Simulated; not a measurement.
The gallium ion Ga+, 30 electrons, occupied as [Ne] 3s2 3p5 3d10 4s2 5s1 (not the ground configuration). Method: scalar-relativistic Kohn-Sham, r2SCAN, spin-unpolarised, spherical densities, finite nucleus; meta-GGA in the generalised Kohn-Sham scheme; Fermi nuclear charge, rms radius 3.9973 fm; computed with a radial shooting solver on a logarithmic mesh with Libxc functionals.

Local quantities along the radius. ELF = 1/(1 + alpha^2) is the electron localisation function; alpha = (tau - tau_W)/tau_unif compares the Pauli kinetic energy density with that of the uniform gas. tau is taken from the large components.

r (bohr),ELF,alpha
0.002896,1.000,0.01824
0.003893,1.000,0.01941
0.005234,1.000,0.02143
0.006981,0.999,0.02465
0.009386,0.999,0.03015
0.01262,0.998,0.03975
0.01683,0.997,0.05716
0.02263,0.991,0.09407
0.03042,0.968,0.1808
0.04058,0.863,0.3983
0.05455,0.529,0.9444
0.07335,0.287,1.578
0.09783,0.408,1.203
0.1315,0.713,0.6351
0.1768,0.800,0.4998
0.2358,0.579,0.8527
0.3171,0.228,1.841
0.4263,0.459,1.086
0.5686,0.730,0.6086
0.7645,0.699,0.6557
1.028,0.429,1.154
1.371,0.211,1.936
1.843,0.337,1.403
2.478,0.371,1.303
3.305,0.015,8.058
4.443,0.367,1.313
5.974,0.989,0.1037
7.968,1.000,0.01199
10.71,1.000,0.002375

On this mesh the ELF has minima near r = 0.073, 0.32, 1.4, 3.3 bohr, which separate the shells, and maxima near 0.18 (0.80), 0.66 (0.74), 2.1 (0.46).

Self-consistent cycle (total energy in hartree, residual of the potential): 1: -1937.568847, 4e+00; 2: -1939.307013, 2e+00; 3: -1939.841204, 7e-01; 4: -1939.862577, 3e-01; 5: -1939.876306, 1e-01; 6: -1939.879775, 8e-03; 7: -1939.879802, 2e-03; 8: -1939.879804, 1e-03; 9: -1939.879805, 3e-04; 10: -1939.879806, 3e-04; 11: -1939.879806, 1e-04; 12: -1939.879806, 6e-05; 13: -1939.879805, 3e-05; 14: -1939.879805, 1e-05; 15: -1939.879805, 6e-06; 16: -1939.879806, 5e-06; 17: -1939.879806, 1e-06.

Cost: the run behind this took 0.17 s on one thread of Arm Neoverse N1. The host was shared with other jobs.
